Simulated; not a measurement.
Compare A (`CO[SiH](N)F`) with its isomer B (`N[SiH](F)CO`).

Program: an electronic-structure code. Geometries: PBE0-D4/def2-TZVP. ΔE: electronic, gas phase. CCSD(T)/CBS adds triple-zeta CCSD(T) − MP2 to the extrapolated MP2 energy (def2 sets, frozen cores). DFT in def2-TZVPP. B3LYP here is the variant with VWN-RPA as its local correlation; programs differ in this. One conformer a species, not always the lowest.

Which isomer does CCSD(T)/CBS put lower? Give the gap. (An estimate is asked.)

The program gave: A, by 30.0 kcal/mol.

Give E(B) − E(A) in kcal/mol with LDA (SPW92), B2PLYP, CCSD/def2-TZVPP, CCSD(T)/def2-TZVPP, PBE-D4, B3LYP-D4, r2SCAN-D4. (Best estimate.)

The calculation gave: LDA (SPW92) 27.6, B2PLYP 30.9, CCSD/def2-TZVPP 30.7, CCSD(T)/def2-TZVPP 30.2, PBE-D4 26.9, B3LYP-D4 30.1, r2SCAN-D4 30.2. None reverses the order clearly.

Does the order hold for the free energy at 298.15 K (harmonic terms from PBE0-D4)? (An estimate is asked.)

Computed: Yes: G(B) − G(A) = +30.3 kcal/mol, for one conformer each.

Largest T1 diagnostic: 0.011.

In def2-TZVPP, CCSD(T) changes the Hartree–Fock value by −4.1 kcal/mol (the triples alone add −0.5 kcal/mol) and MP2 changes it by −3.6 kcal/mol. At CCSD(T), def2-SVP lies −1.3 kcal/mol from the extrapolated value and def2-TZVPP +0.2 kcal/mol.

Wall-clock times of runs on species here (11 atoms): PBE0-D4/def2-TZVPP single point (2 runs), 1.3 to 1.5 s each; PBE0-D4/def2-TZVP vibrational analysis (2 runs), 67 to 87 s each. They ran on 4 threads of AMD EPYC 9R45 (where recorded). Some hosts were shared, so the times are rough. The program was a development build.
